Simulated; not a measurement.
Effect of the nuclear size on neutral hassium, [Rn] 5f14 6d6 7s2. All-electron calculation, Dirac Kohn-Sham, PBE, spin-unpolarised, spherical densities, finite nucleus; open shells fill j = l - 1/2 first; Fermi nuclear charge, rms radius 5.97 fm. Program: a radial shooting solver on a logarithmic mesh with Libxc functionals. The rms radius is varied about that value; shifts are against it.

rms radius (fm)  total energy shift (eV)  density at nucleus (e/bohr^3)  1s1/2 shift (meV)  2s1/2 shift (meV)  6s1/2 shift (meV)  6p1/2 shift (meV)  7s1/2 shift (meV)  6d5/2 shift (meV)  7p1/2 (empty) shift (meV)
5.1193                              -474                      2.799e+07            -172000             -35000               -153              -13.5              -13.7               6.32                       1.30
5.6623                              -172                      2.571e+07             -62400             -12700              -55.4              -4.91              -4.94               2.29                      0.471
5.9666                                 0                       2.46e+07              0.000              0.000              0.000              0.000              0.000              0.000                      0.000
6.2649                               170                      2.361e+07              61700              12500               54.7               4.88               4.87              -2.26                     -0.464
7.2912                               764                      2.077e+07             278000              56200                245               22.1               21.9              -10.2                      -2.08

Slopes of the eigenvalues against <r^2> in GHz/fm^2, as finite differences over the two radii next to the reference (eigenvalue slopes, not the field-shift constants of lines): 1s1/2 4180000, 2s1/2 847000, 6s1/2 3700, 6p1/2 329, 7s1/2 330, 6d5/2 -153, 7p1/2 (empty) -31.5.

Run times: 5 timed runs behind this took 0.25 s of wall time each, on one thread (processor not recorded).
